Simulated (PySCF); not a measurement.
These 3 structures share the formula C4H4F2O. Computed with PBE0-D3(BJ)/def2-SVP geometry optimisation, gas phase in PySCF 2.14.0. One conformer each; no zero-point energy, no entropy. No frequencies were run at this level. Point groups hold within 0.08 Å.

Problem. Rank from lowest to highest electronic energy at this level (kcal/mol).
A. `[CH2:1]=[CH:2][O:3][CH:4]=[C:5]([F:6])[F:7]` with C1–C2–O3–C4 -10°, C2–O3–C4–C5 131°
B. `[F:1][C@@H:2]1[CH:3]=[CH:4][O:5][C@@H:6]1[F:7]` with F1–C2–C3–C4 -128°, C3–C4–O5–C6 8°, C4–O5–C6–F7 105°, F1–C2–C6–O5 135°
C. `[CH3:1][O:2][C:3]1=[C:4]([F:5])[C@@H:6]1[F:7]` with C1–O2–C3–C4 179°

Solution. B (0.0), A (24.6), C (53.2).

As drawn, the highest has a three-membered ring, which the lowest lacks.

```json
{"SMILES": "F[C@@H]1C=CO[C@@H]1F", "E (Eh)": "-428.93509", "E rel (kcal/mol)": "0.0", "dipole (D)": "2.64", "point group": "C1", "A, B, C (MHz)": "3940, 3200, 2009"}
{"SMILES": "C=COC=C(F)F", "E (Eh)": "-428.89583", "E rel (kcal/mol)": "24.6", "dipole (D)": "1.36", "point group": "C1", "A, B, C (MHz)": "6267, 1447, 1298"}
{"SMILES": "COC1=C(F)[C@@H]1F", "E (Eh)": "-428.85029", "E rel (kcal/mol)": "53.2", "dipole (D)": "2.84", "point group": "C1", "A, B, C (MHz)": "3821, 1981, 1376"}
```

Timing: 3 timed runs behind this (PBE0-D3(BJ)/def2-SVP geometry optimisation; inputs of 11 atoms) took 46 to 85 s of wall time each, on one thread of Arm Neoverse V1 (where recorded). Some hosts were shared, so the times are rough.
